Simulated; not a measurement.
The numbers below are computed, except where a source is named.
All-electron atom: Lr93+ in [Ne].

Code: a radial shooting solver on a logarithmic mesh with Libxc functionals. Model: Dirac Kohn-Sham, relativistic LDA (MacDonald-Vosko exchange, VWN5 correlation), spin-unpolarised, spherical densities, finite nucleus; Fermi nuclear charge, rms radius 5.95 fm (estimated from 0.836 A^(1/3) + 0.57 fm).

Energy parts (eV):
| part | energy |
|---|---|
| total | -645935.10 |
| kinetic | 916167.03 |
| electron-nucleus | -1593582.77 |
| Hartree | 34886.90 |
| exchange-correlation | -3406.27 |

Orbitals (lengths in bohr, moments of r in powers of bohr; <r^-3> diverges for s and p1/2; r(max) is where P^2 peaks; r(90%) holds 90 % of the orbital's charge):
orbital,occ.,eigenvalue (eV),r(90%),<r^-3>,r(max),<r>
1s1/2,2,-162681.1,0.0216,-,0.006539,0.01149
2s1/2,2,-39755.44,0.0745,-,0.04040,0.04669
2p1/2,2,-39043.77,0.0636,-,0.02764,0.03701
2p3/2,4,-32115.70,0.0785,55170,0.03787,0.04836

The highest occupied level is 2p3/2 at -32116 eV. The electron density at the nucleus is 1.461e+07 e/bohr^3. For comparison, the ionisation energy in NIST's Atomic Spectra Database is 32400 eV (theoretical). In exact Kohn-Sham theory the highest level is minus the ionisation energy, but local and semilocal functionals leave it too shallow, through self-interaction and a potential that decays too fast; potentials with the right tail come closer. Summed over all electrons, <r^2> = 0.02059 bohr^2, which gives a Langevin (diamagnetic) susceptibility term of -0.0163 x 10^-6 cm^3/mol. The density falls to 0.001 e/bohr^3 at r = 0.23 bohr.

Timing: the run behind this took 0.03 s of wall time on one thread (processor not recorded).
